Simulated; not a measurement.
One change: `[F][Nb]([F])(=[S])[Cl]` becomes `[CH3][Nb]([F])(=[S])[Cl]`.

PBE0-D4/def2-TZVP geometries, multiplicity 1.

Elements past krypton have def2 core potentials.

```csv
property,`[F][Nb]([F])(=[S])[Cl]`
LUMO energy (PBE0/def2-TZVPP) / eV,-2.97
LUMO energy (ωB97M-V/def2-TZVPP) / eV,-0.85
size of the dipole moment (B3LYP/def2-TZVPP) / D,0.82
zero-point energy (PBE0-D4/def2-TZVP) / kJ/mol,19.9
size of the dipole moment (PBE/def2-TZVPP) / D,0.92
size of the dipole moment (ωB97M-V/def2-TZVPP) / D,0.85
```

What does the change do to each property? (Best estimate.)

The calculation gave: 
```csv
property,`[CH3][Nb]([F])(=[S])[Cl]`,shift
LUMO energy (PBE0/def2-TZVPP) / eV,-2.83,0.14
LUMO energy (ωB97M-V/def2-TZVPP) / eV,-0.72,0.13
size of the dipole moment (B3LYP/def2-TZVPP) / D,2.05,1.23
zero-point energy (PBE0-D4/def2-TZVP) / kJ/mol,105.2,85.3
size of the dipole moment (PBE/def2-TZVPP) / D,2.00,1.08
size of the dipole moment (ωB97M-V/def2-TZVPP) / D,2.07,1.22
```

With PBE0 the HOMO rises by 0.41 eV and the LUMO rises by 0.14 eV, so the gap narrows by about 0.27 eV. PBE moves the HOMO by 0.37 eV and ωB97M-V by 0.37 eV. The zero-point energy changes by 85.3 kJ/mol with +9 modes. Dipoles are sizes alone; their direction can turn.

B3LYP here is the variant with VWN-RPA as its local correlation; programs differ in this.

Wall-clock times of runs on species here (5 to 8 atoms): PBE0-D4/def2-TZVPP single point (2 runs), 4 to 4.4 s each; B97M-V/def2-TZVPP single point (2 runs), 12 to 13 s each; PBE0-D4/def2-TZVP relaxation (2 runs), 27 to 32 s each; PBE0-D4/def2-TZVP vibrational analysis (2 runs), 67 s to 2.2 min each. They ran on 4 threads of Arm Neoverse V1 (where recorded). Some hosts were shared with other jobs. The program was a development build.
